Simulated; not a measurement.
Reactions of GaH5SSi (`[SiH3][GaH][SH]`).

Gas-phase electronic energies from the program, PBE0-D4/def2-TZVP geometries. CBS: MP2 limit from def2 TZ/QZ plus the TZ coupled-cluster correction, frozen cores. This one scheme is used for every species. Double bonds are as drawn, so ΔE can hold a change between cis and trans. DFT in def2-TZVPP. B3LYP here is the variant with VWN-RPA as its local correlation; programs differ in this. For Ga outer-core shells are correlated without core-valence functions, which leaves a few kJ/mol of doubt a bond. Scalar relativity is left out up to krypton. One conformer a species, not always the lowest.

```
                                                                           reaction  CCSD/CBS(def2) (kcal/mol)  PBE0-D4 (kcal/mol)  B3LYP-D4 (kcal/mol)  CCSD(T)/CBS(def2) (kcal/mol)
`[SiH3][GaH][SH]` + `[OH][Al]([SH])[SH]` → `[SiH3][O][Al]([SH])[SH]` + `[SH][GaH2]`                      -21.5               -17.4                -20.9                         -20.5
                                   `[SiH3][GaH][SH]` + HCl → `[SH][GaH][Cl]` + SiH₄                      -24.3               -22.4                -24.1                         -23.8
                         `[SiH3][GaH][SH]` + `N=CS` → `[SiH3]/N=C\S` + `[SH][GaH2]`                       -3.0                -1.7                 -4.3                          -3.1
                       `[SiH3][GaH][SH]` + `OB(O)F` → `OB(F)O[SiH3]` + `[SH][GaH2]`                      -16.1               -11.8                -15.4                         -15.3
                      `[SiH3][GaH][SH]` + `N[SiH3]` → `[SiH3][NH][GaH][SiH3]` + H₂S                        9.0                11.2                  9.8                           8.8
                                   `[SiH3][GaH][SH]` + H₂S → `[SH][GaH][SH]` + SiH₄                      -17.4               -16.1                -17.1                         -17.4
                       `[SiH3][GaH][SH]` + `N=CCl` → `[SiH3]/N=C/Cl` + `[SH][GaH2]`                       -5.2                -3.3                 -5.9                          -5.0
                               `[SiH3][GaH][SH]` + CH₃NH₂ → `C[NH][GaH][SH]` + SiH₄                       -5.9                -2.4                 -4.9                          -6.0
                                 `[SiH3][GaH][SH]` + `BS` → `B[S][GaH][SiH3]` + H₂S                        3.7                 4.2                  4.1                           3.6
                             `[SiH3][GaH][SH]` + CH₃NH₂ → `N[CH2][GaH][SiH3]` + H₂S                       30.6                31.5                 31.3                          30.6
```

Largest T1 diagnostic: 0.015, for `BS`.

Wall times of runs on species here (2 to 12 atoms): PBE0-D4/def2-TZVPP single point (22 runs), 0.2 to 6 s each on 2 to 4 threads; B3LYP-D4/def2-TZVPP single point (22 runs), 0.25 to 10 s each on 2 to 4 threads; CCSD(T)/def2-TZVPP single point (22 runs), 0.25 s to 4.7 min each on 2 to 4 threads, plus one NVIDIA H100 GPU for 3 of the runs; PBE0-D4/def2-TZVP relaxation (22 runs), 0.6 to 98 s each on 2 to 4 threads, plus one NVIDIA H100 GPU for one of the runs; PBE0-D4/def2-TZVP vibrational analysis (19 runs), 1.5 s to 4.2 min each on 2 to 4 threads, plus one NVIDIA H100 GPU for one of the runs. They ran on various AMD EPYC, Arm Neoverse and Intel Xeon processors (where recorded). Some hosts and some GPUs were shared, so the times are rough. The program was a development build.
